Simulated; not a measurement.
C6H14O2 can be A, `CCCC(OC)OC`, or B, `OCCCCCCO`.

Computed with an electronic-structure code on PBE0-D4/def2-TZVP structures; ΔE is electronic, products minus reactants. CCSD(T)/CBS is the MP2 limit (def2-TZVPP, def2-QZVPP) plus CCSD(T) − MP2 in def2-TZVPP, frozen cores. Functionals use def2-TZVPP. Each species was taken in one conformer, which may not be the lowest.

Q: Which is lower in electronic energy at CCSD(T)/CBS, and by how much? (Estimate.)

A: Computed: B, by 10.3 kcal/mol.

Q: Give E(B) − E(A) in kcal/mol with CCSD/def2-TZVPP, LDA (SPW92), B2PLYP, PBE0-D4, r2SCAN-D4, PBE-D4, HF/def2-TZVPP. (Best estimate.)

A: The calculation gave: CCSD/def2-TZVPP -9.3, LDA (SPW92) -7.1, B2PLYP -8.0, PBE0-D4 -9.1, r2SCAN-D4 -7.1, PBE-D4 -8.1, HF/def2-TZVPP -6.7. None reverses the order clearly.

Largest T1 diagnostic: 0.010.

At CCSD(T), def2-SVP lies +5.5 kcal/mol from the extrapolated value and def2-TZVPP +1.4 kcal/mol. In def2-TZVPP, CCSD(T) changes the Hartree–Fock value by −2.2 kcal/mol (the triples alone add +0.4 kcal/mol) and MP2 changes it by −3.6 kcal/mol.

Wall-clock times of runs on species here (22 atoms): CCSD(T)/def2-SVP single point (2 runs), 3.3 to 5.5 s each; CCSD(T)/def2-TZVPP single point (2 runs), 43 to 59 s each. They ran on one NVIDIA H100 GPU, with 2 threads of AMD EPYC 7R13. The hosts and some GPUs were shared, so the times are rough. The program was a development build.
